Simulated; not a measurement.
The numbers below are computed, except where a source is named.
Fm0.375+, 99.625 electrons, occupied as [Rn] 5f12 7s(up 1, down 0.625) (fractional occupations, a model configuration). Code: a radial shooting solver on a logarithmic mesh with Libxc functionals. Model: scalar-relativistic Kohn-Sham, LDA (Slater exchange, Perdew-Wang correlation), spin-polarised, spherical densities, point nucleus; open shells are filled with parallel spins first (spin-orbit coupling, left out, can overturn this in heavy ions).

Unscreened Slater integrals over Kohn-Sham orbitals (hartree). They are taken over the spin-up orbitals.

integral,value
"F0(7s,7s)",0.24879
"F0(7s,5f)",0.31707
"G3(7s,5f)",0.016339
"F0(7s,6p)",0.30765
"G1(7s,6p)",0.031510
"F0(5f,5f)",0.82349
"F2(5f,5f)",0.40185
"F4(5f,5f)",0.26074
"F6(5f,5f)",0.19095
"F0(5f,6p)",0.63864
"F2(5f,6p)",0.27377
"G2(5f,6p)",0.17766
"G4(5f,6p)",0.13015
"F0(6p,6p)",0.56118
"F2(6p,6p)",0.30454

Derived for the open shells (J is the average intra-shell exchange parameter used in DFT+U). 5f: F4/F2 = 0.649, F6/F2 = 0.475, J = (286 F2 + 195 F4 + 250 F6)/6435 = 0.03318 hartree.

Time and hardware: the run behind this took 0.4 s on one thread (processor not recorded).
